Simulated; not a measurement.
These are the eigenvalues of the occupied orbitals of an atom or ion with whole-number occupations (eV). All-electron calculation, Dirac Kohn-Sham, BLYP, spin-unpolarised, spherical densities, finite nucleus; Fermi nuclear charge, rms radius of each element as measured or else 0.836 A^(1/3) + 0.57 fm. Program: a radial shooting solver on a logarithmic mesh with Libxc functionals.

orbital  eigenvalue
1s1/2     -116056.3
2s1/2     -22001.93
2p1/2     -21254.17
2p3/2     -17426.10
3s1/2     -5847.455
3p1/2     -5502.425
3p3/2     -4619.725
3d3/2     -4064.873
3d5/2     -3885.594
4s1/2     -1775.967
4p1/2     -1619.399
4p3/2     -1387.930
4d3/2     -1136.182
4d5/2     -1093.396
4f5/2     -762.6677
4f7/2     -751.4036
5s1/2     -675.6608
5p1/2     -612.6300
5p3/2     -551.7837
5d3/2     -455.0040
5d5/2     -444.6630

Which element is it, and in what charge state? The configuration may be excited. Open shells, if any, fill j = l - 1/2 first.

Answer. Z = 92, uranium, charge +19: U19+ in [Xe] 4f14 5d5. The list shows which subshells hold electrons but not how many an open one holds; the 1s level, -4265 hartree, gives Z - s = 92.4 by -(Z - s)^2/2, which with screening and relativity narrows Z to a few neighbours, and the depths of the outer levels then fix element, charge and occupations together.

The calculation behind this took 0.15 s of wall time on one thread (processor not recorded).
